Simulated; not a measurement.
Reactions of FH$_{7}$OSi$_{3}$ (`F[SiH2]O[SiH2][SiH3]`).

Gas-phase electronic energies from the program, PBE0-D4/def2-TZVP geometries. CCSD(T)/CBS is the MP2 limit (def2-TZVPP, def2-QZVPP) plus CCSD(T) − MP2 in def2-TZVPP, frozen cores. This one scheme is used for every species. Functionals use def2-TZVPP. B3LYP here is the variant with VWN-RPA as its local correlation; programs differ in this. For As outer-core shells are correlated without core-valence functions, which leaves a few kJ/mol of doubt a bond. Scalar relativity is left out up to krypton. Each species was taken in one conformer, which may not be the lowest.

| reaction | CCSD(T)/CBS(def2) (kcal/mol) |
| --- | --- |
| `F[SiH2]O[SiH2][SiH3]` + `O[SiH](O)O` → `O[SiH](O)O[SiH2]F` + `O[SiH2][SiH3]` | 0.7 |
| `F[SiH2]O[SiH2][SiH3]` + CH₃NH₂ → `CN[SiH2]F` + `O[SiH2][SiH3]` | ? |
| `F[SiH2]O[SiH2][SiH3]` + `C[AsH]C` → `C[As](C)[SiH3]` + `F[SiH2]O[SiH3]` | -8.0 |
| `F[SiH2]O[SiH2][SiH3]` + `BNC` → `BN(C)[SiH2][SiH3]` + `O[SiH2]F` | 14.5 |
| `F[SiH2]O[SiH2][SiH3]` + `N[SiH2]F` → `F[SiH2]N[SiH2][SiH3]` + `O[SiH2]F` | 11.5 |
| `F[SiH2]O[SiH2][SiH3]` + H₂ → `F[SiH3]` + `O[SiH2][SiH3]` | 27.3 |
| `F[SiH2]O[SiH2][SiH3]` + `NCF` → `FCN[SiH3]` + `F[SiH2]O[SiH3]` | ? |
| `F[SiH2]O[SiH2][SiH3]` + `OC1BC1` → `OC1([SiH2]F)BC1` + `O[SiH2][SiH3]` | ? |
| `F[SiH2]O[SiH2][SiH3]` + H₂ → `[SiH3][SiH3]` + `O[SiH2]F` | 18.1 |
| `F[SiH2]O[SiH2][SiH3]` + `[NH2][AlH2]` → `[AlH2][NH][SiH2][SiH3]` + `O[SiH2]F` | 11.5 |

(1) Fill in the missing values. (An estimate is asked.)

Largest T1 diagnostic: 0.013, for `BN(C)[SiH2][SiH3]`.

Results:

(1) The program gave: `F[SiH2]O[SiH2][SiH3]` + CH₃NH₂ → `CN[SiH2]F` + `O[SiH2][SiH3]`: +13.6 kcal/mol; `F[SiH2]O[SiH2][SiH3]` + `NCF` → `FCN[SiH3]` + `F[SiH2]O[SiH3]`: -10.8 kcal/mol; `F[SiH2]O[SiH2][SiH3]` + `OC1BC1` → `OC1([SiH2]F)BC1` + `O[SiH2][SiH3]`: +28.5 kcal/mol.

Wall-clock times of runs on species here (2 to 15 atoms): PBE0-D4/def2-TZVPP single point (23 runs), 0.05 to 4.6 s each; MP2/def2-QZVPP single point (20 runs), 4.6 to 40 s each; PBE0-D4/def2-TZVP relaxation (23 runs), 0.15 to 95 s each; PBE0-D4/def2-TZVP vibrational analysis (19 runs), 0.15 s to 4.5 min each. They ran on 2 to 4 threads of various AMD EPYC, Arm Neoverse and Intel Xeon processors (where recorded). Some hosts were shared with other jobs. The program was a development build.
